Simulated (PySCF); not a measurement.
# Highest orbital energy against ionisation energy along the noble gases

Calculated with PySCF 2.14, no spin-orbit coupling. Each cell gives −ε(HOMO) / ΔSCF in eV; NIST values include spin-orbit coupling, (s) semi-empirical, (t) theoretical.

| species | UHF | LDA | PBE | PBE0 | r2SCAN | NIST (lowest levels) |
| --- | --- | --- | --- | --- | --- | --- |
| Ne(2+) (aug-cc-pV5Z, non-relativistic) | 64.136 / 61.829 | 52.170 / 63.649 | 52.568 / 63.892 | 55.767 / 63.740 | 53.424 / 63.618 | 63.423 |
| Ar(2+) (aug-cc-pV(5+d)Z, non-relativistic) | 40.446 / 39.394 | 34.115 / 40.849 | 34.166 / 40.721 | 36.021 / 40.721 | 34.614 / 40.697 | 40.735 ± 0.012 (s) |
| Kr(2+) (aug-cc-pV5Z-PP with ECP10MDF, ECP) | 35.160 / 34.338 | 29.913 / 35.737 | 29.808 / 35.443 | 31.425 / 35.482 | 30.291 / 35.589 | 35.838 ± 0.02 |
| Xe(2+) (aug-cc-pV5Z-PP with ECP28MDF, ECP) | 30.057 / 29.372 | 25.895 / 30.821 | 25.723 / 30.482 | 27.078 / 30.504 | 26.073 / 30.525 | 31.05 ± 0.04 (s) |
| Rn(2+) (aug-cc-pV5Z-PP with ECP60MDF, ECP) | 28.165 / 27.530 | 24.410 / 29.044 | 24.187 / 28.673 | 25.450 / 28.679 | 24.470 / 28.611 | 29.4 ± 1 (s) |

Question: How far is −ε(HOMO) from ΔSCF on average for each method, and why?

Answer: UHF 1.10 eV; LDA -6.72 eV; PBE -6.55 eV; PBE0 -4.68 eV; r2SCAN -6.03 eV. Hartree-Fock orbital energies lack relaxation and so exceed the ΔSCF value; semilocal functionals have convex E(N) from self-interaction, so their HOMO lies far too high; exact exchange moves hybrids part of the way back.
